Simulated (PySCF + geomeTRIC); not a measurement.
Computed with TPSSh-D3(BJ)/def2-TZVP (PySCF + geomeTRIC). fastk is a local helper that only speeds up exchange builds. No frequencies were computed at this level.

```python
import json, numpy as np
from pyscf import gto, dft
from fastk import lowrank_exchange
atoms = """
C     -1.425436    -0.329807     1.111366
C     -1.283300    -0.297116    -0.405269
Si     0.208121     0.745399    -0.980527
Si     2.173215    -0.041406    -0.052728
H     -1.552848     0.676517     1.505857
H     -0.540238    -0.765264     1.572582
H     -2.289307    -0.921872     1.411689
H     -2.203409     0.096908    -0.840586
H     -1.183273    -1.319703    -0.775352
H     -0.074758     2.142963    -0.614281
H      0.206842     0.711724    -2.451663
H      2.285732     0.245365     1.381662
H      2.321797    -1.495444    -0.182695
H      3.356864     0.551735    -0.680053
"""
def scf(charge, spin, dm0=None):
    mol = gto.M(atom=atoms, basis='def2-tzvp', ecp={}, charge=charge, spin=spin, verbose=3, max_memory=5040)
    mf = dft.KS(mol, xc='tpssh').density_fit(auxbasis="def2-universal-jkfit")
    mf.disp = 'd3bj'
    mf.grids.level = 3
    mf.conv_tol = 1e-8
    mf.max_cycle = 60
    mf.kernel(dm0)
    if not mf.converged:
        mf = mf.newton().run(mf.mo_coeff, mf.mo_occ).undo_soscf()
    return mf
mf = scf(0, 0)
from pyscf.geomopt.geometric_solver import kernel as optimize
path = []
done, mol = optimize(mf, maxsteps=80, assert_convergence=False, callback=lambda env: path.append((env["energy"], bool(env["g_scanner"].converged))))
res = dict(converged=bool(done and path[-1][1]), energy=path[-1][0], path=[e for e, c in path], xyz=mol.atom_coords(unit="Angstrom").tolist(), nao=mol.nao)
json.dump(res, open("result.json", "w"))
```

Output:

```
converged SCF energy = -661.323086482914
Geometry optimization cycle 1
converged SCF energy = -661.323086482903
cycle 1: E = -661.323086483  dE = -661.323  norm(grad) = 0.0292093
Geometry optimization cycle 2
converged SCF energy = -661.325422210813
cycle 2: E = -661.325422211  dE = -0.00233573  norm(grad) = 0.00999664
Geometry optimization cycle 3
converged SCF energy = -661.325640291547
cycle 3: E = -661.325640292  dE = -0.000218081  norm(grad) = 0.0021432
Geometry optimization cycle 4
converged SCF energy = -661.325660722616
cycle 4: E = -661.325660723  dE = -2.04311e-05  norm(grad) = 0.000664836
Geometry optimization cycle 5
converged SCF energy = -661.32566924946
cycle 5: E = -661.325669249  dE = -8.52684e-06  norm(grad) = 0.000821807
Geometry optimization cycle 6
converged SCF energy = -661.325679080358
cycle 6: E = -661.32567908  dE = -9.8309e-06  norm(grad) = 0.000831484
Geometry optimization cycle 7
converged SCF energy = -661.32568796201
cycle 7: E = -661.325687962  dE = -8.88165e-06  norm(grad) = 0.000685039
Geometry optimization cycle 8
converged SCF energy = -661.325700340299
cycle 8: E = -661.32570034  dE = -1.23783e-05  norm(grad) = 0.000769773
Geometry optimization cycle 9
converged SCF energy = -661.325713435831
cycle 9: E = -661.325713436  dE = -1.30955e-05  norm(grad) = 0.000974106
Geometry optimization cycle 10
converged SCF energy = -661.32572368487
cycle 10: E = -661.325723685  dE = -1.0249e-05  norm(grad) = 0.000819155
Geometry optimization cycle 11
converged SCF energy = -661.325727988625
cycle 11: E = -661.325727989  dE = -4.30376e-06  norm(grad) = 0.000410757
Geometry optimization cycle 12
converged SCF energy = -661.325729061342
cycle 12: E = -661.325729061  dE = -1.07272e-06  norm(grad) = 0.000174262
Geometry optimization cycle 13
converged SCF energy = -661.325729354663
cycle 13: E = -661.325729355  dE = -2.93321e-07  norm(grad) = 0.000109256
Geometry optimization cycle 14
converged SCF energy = -661.325729459339
cycle 14: E = -661.325729459  dE = -1.04676e-07  norm(grad) = 8.67272e-05
<class 'geometric.internal.Distance'> : 13
<class 'geometric.internal.Angle'> : 24
<class 'geometric.internal.Dihedral'> : 27
<class 'geometric.internal.TranslationX'> : 1
<class 'geometric.internal.TranslationY'> : 1
<class 'geometric.internal.TranslationZ'> : 1
<class 'geometric.internal.RotationA'> : 1
<class 'geometric.internal.RotationB'> : 1
<class 'geometric.internal.RotationC'> : 1
Step    0 : Gradient = 7.807e-03/2.090e-02 (rms/max) Energy = -661.3230864829
Step    1 : Displace = 3.087e-02/5.067e-02 (rms/max) Trust = 1.000e-01 (=) Grad = 2.672e-03/7.240e-03 (rms/max) E (change) = -661.3254222108 (-2.336e-03) Quality = 1.126
Step    2 : Displace = 1.107e-02/2.119e-02 (rms/max) Trust = 1.414e-01 (+) Grad = 5.728e-04/1.279e-03 (rms/max) E (change) = -661.3256402915 (-2.181e-04) Quality = 1.179
Step    3 : Displace = 6.176e-03/1.074e-02 (rms/max) Trust = 2.000e-01 (+) Grad = 1.777e-04/3.648e-04 (rms/max) E (change) = -661.3256607226 (-2.043e-05) Quality = 1.287
Step    4 : Displace = 6.039e-03/1.285e-02 (rms/max) Trust = 2.828e-01 (+) Grad = 2.196e-04/4.715e-04 (rms/max) E (change) = -661.3256692495 (-8.527e-06) Quality = 1.516
Step    5 : Displace = 1.070e-02/2.418e-02 (rms/max) Trust = 3.000e-01 (+) Grad = 2.222e-04/5.502e-04 (rms/max) E (change) = -661.3256790804 (-9.831e-06) Quality = 1.422
Step    6 : Displace = 1.234e-02/2.849e-02 (rms/max) Trust = 3.000e-01 (=) Grad = 1.831e-04/4.035e-04 (rms/max) E (change) = -661.3256879620 (-8.882e-06) Quality = 1.543
Step    7 : Displace = 1.993e-02/4.551e-02 (rms/max) Trust = 3.000e-01 (=) Grad = 2.057e-04/4.366e-04 (rms/max) E (change) = -661.3257003403 (-1.238e-05) Quality = 1.509
Step    8 : Displace = 2.380e-02/5.264e-02 (rms/max) Trust = 3.000e-01 (=) Grad = 2.603e-04/5.728e-04 (rms/max) E (change) = -661.3257134358 (-1.310e-05) Quality = 1.495
Step    9 : Displace = 2.069e-02/4.280e-02 (rms/max) Trust = 3.000e-01 (=) Grad = 2.189e-04/4.896e-04 (rms/max) E (change) = -661.3257236849 (-1.025e-05) Quality = 1.412
Step   10 : Displace = 9.480e-03/2.076e-02 (rms/max) Trust = 3.000e-01 (=) Grad = 1.098e-04/3.042e-04 (rms/max) E (change) = -661.3257279886 (-4.304e-06) Quality = 1.309
Step   11 : Displace = 2.902e-03/5.586e-03 (rms/max) Trust = 3.000e-01 (=) Grad = 4.657e-05/1.091e-04 (rms/max) E (change) = -661.3257290613 (-1.073e-06) Quality = 1.226
Step   12 : Displace = 1.416e-03/2.456e-03 (rms/max) Trust = 3.000e-01 (=) Grad = 2.920e-05/6.658e-05 (rms/max) E (change) = -661.3257293547 (-2.933e-07) Quality = 1.111
Step   13 : Displace = 9.393e-04/1.750e-03 (rms/max) Trust = 3.000e-01 (=) Grad = 2.318e-05/5.878e-05 (rms/max) E (change) = -661.3257294593 (-1.047e-07) Quality = 0.909
Converged! =D
```

Cost: roughly 8 core-minutes.
